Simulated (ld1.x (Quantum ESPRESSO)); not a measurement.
**Building the PAW potential for mendelevium (Md) (PBE, scalar-relativistic).**

The input file (ld1.x (Quantum ESPRESSO) 7.5):

```
&input
   title='Md', zed=101., rel=1, dft='PBE', iswitch=3,
   config='[Rn] 5f12 6d1 7s2 7p0',
   nld=4, rlderiv=2.85, eminld=-7.0, emaxld=5.0, deld=0.02
 /
 &inputp
   pseudotype=3, lpaw=.true., tm=.true., lloc=-2, rcloc=1.85,
   nlcc=.true.,
   which_augfun='PSQ', rmatch_augfun_nc=.true.,
   file_pseudopw='Md.UPF', file_wfcaegen='ae.wfc', file_wfcncgen='nc.wfc', file_beta='beta', file_chi='chi', file_wfcusgen='us.wfc'
 /
8
6S  1  0   2.00   0.00  2.00  2.20  0.0
7S  2  0   2.00   0.00  2.00  2.20  0.0
6P  2  1   6.00   0.00  0.50  0.65  0.0
7P  3  1   0.00   0.00  0.50  0.65  0.0
6D  3  2   1.00   0.00  1.90  2.60  0.0
6D  3  2   0.00   0.60  1.90  2.60  0.0
5F  4  3  12.00   0.00  0.90  1.20  0.0
5F  4  3   0.00  -0.25  0.90  1.20  0.0
 &test
   configts(1)='5f12 6s2 6p6 6d1 7s2 7p0'
 /
```

Command:

```bash
ld1.x < Md.in > Md.out
```

Output (shortened: banner, matrices, multipoles, cross overlaps and the repeated all-electron block are left out):

```
[... start of the log left out ...]
     ------------------------ End of All-electron run ------------------------

     --------------------- Generating PAW atomic setup --------------------

      Generating local potential from pseudized AE potential:
      Matching radius rcloc =   1.8500
      Enforcing V''(0)=0 (lloc=-2)

      Local pseudo, rcloc= 1.840 Estimated cut-off energy=     9.56 Ry

      Computing core charge for nlcc:

       r > 0.77 : true rho core
       r < 0.77 : rho core = a sin(br)/r    a=  65.06  b=   3.31

      Integrated core pseudo-charge :  21.57
      Wfc-us  6S rcutus= 2.192  Estimated cut-off energy=    11.97 Ry
      Wfc-us  7S rcutus= 2.192  Estimated cut-off energy=    24.20 Ry
      Wfc-us  6P rcutus= 0.644  Estimated cut-off energy=   225.15 Ry
      Wfc-us  7P rcutus= 0.644  Estimated cut-off energy=   230.15 Ry
      Wfc-us  6D rcutus= 2.611  Estimated cut-off energy=    16.50 Ry
      Wfc-us  6D rcutus= 2.611  Estimated cut-off energy=    19.06 Ry
      Wfc-us  5F rcutus= 1.203  Estimated cut-off energy=   109.04 Ry
      Wfc-us  5F rcutus= 1.203  Estimated cut-off energy=   111.32 Ry

     Required augmentation: PSQ   radius:    2.600000

     Q pseudized with Bessel functions
     Expected ecutrho=    1473.6190 due to l1=  1   l2=  3

 %%%%%%%%%%%%%%%%%%%%%%%%%%%%%%%%%%%%%%%%%%%%%%%%%%%%%%%%%%%%%%%%%%%%%%%%%%%%%%
     Error in routine new_paw_hamiltonian (1):
     negative rho
 %%%%%%%%%%%%%%%%%%%%%%%%%%%%%%%%%%%%%%%%%%%%%%%%%%%%%%%%%%%%%%%%%%%%%%%%%%%%%%

     stopping ...
```

The run stopped because the spherical valence density built from the smooth waves and the augmentation charge turned negative at some radius.

The run took about 0.32 s on one core of a shared server CPU.
